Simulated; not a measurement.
Job for the program: U-B2PLYP/def2-TZVPP on AsF, 2S+1 = 3, a spin state set in the input, which need not be the lowest, a point of a bond scan (R = 1.748 Å).

Input:
```yaml
crystal:
  periodic: [false, false, false]
  atoms:
    - {symbol: F, position_ang: [0.00000000, 0.00000000, 0.00000000]}
    - {symbol: As, position_ang: [0.00000000, 0.00000000, 1.74819700]}
basis:
  gaussian:
    orbitals: def2-TZVPP
    pivot_positions_ang: [[0.00000000, 0.00000000, 0.00000000], [0.00000000, 0.00000000, 1.74819700]]
hamiltonian:
  xc: {name: B2PLYP}
magnetization: {spin_polarized: true, initial_magnetization: 2}
correlation: {electrons: valence}
output: {orbitals: {seedname: ./end}}
```

The log:

```
WARN dft: RAYON_NUM_THREADS=2 ignored (pool sized by the plan → 2); use --threads N
Functional definition: B2PLYP
integrals: 0.04 GiB planned
556 factors; integrals over basis functions are off by at most 4.1e-4 eV
mean field: 0.32 GiB planned
mean field evaluation 1: about -63541.6320 eV, gradient 2.0e1 eV
mean field evaluation 2: about -63541.6874 eV, gradient 2.0e1 eV
mean field evaluation 4: about -63542.9988 eV, gradient 1.6e0 eV
mean field evaluation 8: about -63543.0248 eV, gradient 2.8e-1 eV
mean field evaluation 16: about -63543.0257 eV, gradient 7.8e-5 eV
mean field -63543.02565178 eV, -2335.1631216933 hartree, gradient 4.7e-6 eV, S^2 2.007833; 0 other end points of the search recorded, 0 dependent functions left out
10 core orbitals not correlated
reference -63543.02575286 eV, -2335.1631254079 hartree; 12, 10 occupied and 57, 59 virtual orbitals, 556 factors
second order -15.23497999 eV of doubles, -0.00000000 eV of singles
Total energy: -63547.13919746 eV, -2335.3142917086 hartree
```

The run converged.

Cost: about 3 core-seconds (a rough figure).
